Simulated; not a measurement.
Sr, 38 electrons, occupied as [Kr] 5s2.

All-electron calculation, non-relativistic Kohn-Sham, exchange-only PBE, spin-polarised, spherical densities, point nucleus; relativity is left out, which matters for an element this heavy. Program: a radial shooting solver on a logarithmic mesh with Libxc functionals.

Energy parts (eV):
| part | energy |
|---|---|
| total | -85201.605 |
| kinetic | 85201.605 |
| electron-nucleus | -203241.401 |
| Hartree | 35598.039 |
| exchange | -2759.848 |

Orbitals (lengths in bohr, moments of r in powers of bohr; r(90%) holds 90 % of the orbital's charge):
| orbital | occ. | eigenvalue (eV) | r(90%) | <1/r> | <r^4> |
|---|---|---|---|---|---|
| 1s | 2 | -15612.11 | 0.0715 | 37.49 | 0.00001186 |
| 2s | 2 | -2083.022 | 0.273 | 8.375 | 0.002329 |
| 2p | 6 | -1897.796 | 0.248 | 8.361 | 0.001589 |
| 3s | 2 | -319.9402 | 0.746 | 2.827 | 0.1326 |
| 3p | 6 | -252.1779 | 0.764 | 2.725 | 0.1452 |
| 3d | 10 | -129.5204 | 0.805 | 2.511 | 0.1843 |
| 4s | 2 | -38.5257 | 2.03 | 0.9665 | 7.407 |
| 4p | 6 | -21.9067 | 2.37 | 0.8400 | 13.82 |
| 5s | 2 | -2.8920 | 6.80 | 0.2829 | 917.6 |

The highest occupied level is 5s at -2.892 eV. The electron density at the nucleus is 3.807e+04 e/bohr^3. The density falls to 0.001 e/bohr^3 at r = 5.28 bohr. Virial ratio -V/T = 2.00000.

Timing: the calculation behind this took 0.29 s (wall time) on one thread (processor not recorded).
